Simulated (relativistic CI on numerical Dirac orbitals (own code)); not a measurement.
Line list: Forbidden lines, Cm LXX

Method of calculation: Dirac-Coulomb-Breit CI, orbitals from a KLI potential per configuration, model QED (radiative potential, 1s self-energy scaled to tabulated hydrogen-like ionisation energies), unscaled Slater integrals (own radial code, finite nucleus).

CI space (outside the closed core [Ne]): 3s2.3p6.3d9, 3s2.3p5.3d10, 3s.3p6.3d10, 3s2.3p6.3d8.4s, 3s2.3p6.3d8.4p, 3s2.3p4.3d10.4s, 3s2.3p6.3d8.4d, 3s2.3p5.3d9.4s, 3s2.3p6.3d8.4f, 3s2.3p4.3d10.4p, 3s2.3p4.3d10.4d, 3s2.3p5.3d9.4p, 3s2.3p6.3d7.4s2, 3s.3p5.3d10.4s, 3s2.3p6.3d7.4s.4p, 3s2.3p5.3d9.4d. Levels of other configurations are missing.

```tsv
λ vac (Å)	Lower	Upper	Type	A (s⁻¹)	gf	Branching (%)
2.8443	3s2.3p6.3d9 2D_5/2 [1]	3s2.3p5.3d9.4p 2F_7/2 [199]	E2	1.70e+11	1.65e-03	2.1
2.8505	3s2.3p6.3d9 2D_5/2 [1]	3s2.3p5.3d9.4p 4F_9/2 [194]	E2	1.56e+11	1.90e-03	2.4
3.0406	3s2.3p6.3d9 2D_3/2 [2]	3s2.3p6.3d8.4d 2D_3/2 [182]	E2	2.08e+11	1.15e-03	3.0
3.1181	3s2.3p6.3d9 2D_5/2 [1]	3s2.3p5.3d9.4p 2P_1/2 [97]	E2	2.33e+11	6.80e-04	3.7
3.1302	3s2.3p6.3d9 2D_5/2 [1]	3s2.3p5.3d9.4p 2F_7/2 [96]	E2	1.87e+11	2.20e-03	2.3
3.1354	3s2.3p6.3d9 2D_3/2 [2]	3s2.3p5.3d9.4p 2G_7/2 [174]	E2	2.18e+11	2.57e-03	3.8
3.1451	3s2.3p6.3d9 2D_3/2 [2]	3s2.3p5.3d9.4p 4F_5/2 [168]	E2	1.76e+11	1.57e-03	2.3
3.1473	3s2.3p6.3d9 2D_5/2 [1]	3s2.3p6.3d8.4d 2D_5/2 [94]	E2	8.49e+10	7.56e-04	4.5
3.1494	3s2.3p6.3d9 2D_5/2 [1]	3s2.3p5.3d9.4p 2P_3/2 [92]	E2	1.48e+11	8.81e-04	3.3
3.1535	3s2.3p6.3d9 2D_5/2 [1]	3s2.3p6.3d8.4d 2D_5/2 [91]	E2	8.68e+10	7.76e-04	6.7
3.1605	3s2.3p6.3d9 2D_5/2 [1]	3s2.3p5.3d9.4p 2G_9/2 [90]	E2	2.36e+11	3.54e-03	9.7
3.1676	3s2.3p6.3d9 2D_3/2 [2]	3s2.3p6.3d8.4d 2F_7/2 [157]	E2	1.07e+11	1.29e-03	10.9
3.1697	3s2.3p6.3d9 2D_5/2 [1]	3s2.3p6.3d8.4d 2P_3/2 [88]	E2	2.27e+11	1.37e-03	19.3
3.1702	3s2.3p6.3d9 2D_3/2 [2]	3s2.3p6.3d8.4d 2F_5/2 [154]	E2	1.77e+11	1.60e-03	16.0
3.1759	3s2.3p6.3d9 2D_5/2 [1]	3s2.3p6.3d8.4d 2F_7/2 [85]	E2	9.73e+10	1.18e-03	10.4
3.1794	3s2.3p6.3d9 2D_5/2 [1]	3s2.3p6.3d8.4d 2D_5/2 [84]	E2	1.03e+11	9.41e-04	10.0
3.1824	3s2.3p6.3d9 2D_5/2 [1]	3s2.3p6.3d8.4d 4F_9/2 [83]	E2	1.59e+11	2.41e-03	15.7
3.1882	3s2.3p6.3d9 2D_5/2 [1]	3s2.3p6.3d8.4d 2P_3/2 [80]	E2	9.44e+10	5.75e-04	9.1
3.7980	3s2.3p6.3d9 2D_5/2 [1]	3s2.3p6.3d8.4s 2G_9/2 [20]	E2	3.86e+10	8.34e-04	99.9
4.1081	3s2.3p6.3d9 2D_5/2 [1]	3s2.3p6.3d8.4s 2F_7/2 [7]	E2	8.24e+10	1.67e-03	100.0
```

Terms are leading LS components. Brackets give the number of a level in order of energy, since labels repeat. The list gives strong lines, with weight on those to low levels, among the lowest 200 of 694 levels, so that lines to higher ones, which can be the strongest, are missing. Levels whose partners in the same complex of configurations lie outside the list can be far off, and so can their lines. Rates are taken at the computed energies, electric ones in the length gauge.

At this charge energies of transitions that change n are usually good to better than 1 %, and those within a shell (Δn = 0) to a few per cent.

LS names give the leading component of a level, which can be under half, so a name can repeat, a term be missing and a line seem to break the LS rules.

Timing: the run behind this took 0.99 s (wall time) on one thread (processor not recorded).
